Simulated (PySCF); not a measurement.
Isomers of C5H9BO2. Level of theory: TDDFT B3LYP/def2-SVPD, vertical, gas phase, core orbitals frozen in the response in PySCF. Geometries: PBE0-D3(BJ)/def2-SVP; one conformer of each isolated species. Triplets are in the Tamm–Dancoff approximation.

Question: Rank by computed S1–T1 gap, lowest first.
A. `C1COB(C2CC2)O1`
B. `C=C=CB(OC)OC`
C. `B1OC[C@@H](C2CC2)O1`
D. `C(C(B(O)O)=C)(C)=C`
E. `C[C@@H]1C/C1=C\B(O)O`

Answer: A (0.12 eV), C (0.58 eV), B (0.77 eV), E (1.61 eV), D (2.17 eV).

```csv
SMILES,S1−T1 (eV),S1 (eV),T1 (eV),S1 mainly,T1 mainly,f(S1)
C1COB(C2CC2)O1,0.12,6.87,6.74,H→L (98%),H→L (96%),0.000
B1OC[C@@H](C2CC2)O1,0.58,7.21,6.63,H→L (91%),H→L (46%),0.013
C=C=CB(OC)OC,0.77,4.99,4.22,H→L (99%),H-1→L (89%),0.000
C[C@@H]1C/C1=C\B(O)O,1.61,5.62,4.00,H-1→L (99%),H→L (96%),0.001
C=C(C)C(=C)B(O)O,2.17,5.30,3.13,H→L (89%),H→L (94%),0.348
```

H and L stand for HOMO and LUMO. For `C=C=CB(OC)OC` and `C[C@@H]1C/C1=C\B(O)O` the leading configurations of S1 and T1 differ. Singlets come from full response and triplets from the Tamm–Dancoff approximation.


Cost: 5 timed runs behind this (TDDFT B3LYP/def2-SVPD; inputs of 17 atoms) took 4.4 to 9 min of wall time each (median 8.1 min), on one thread of Arm Neoverse N1 or Arm Neoverse V2. The hosts were shared with other jobs, which can slow a run.
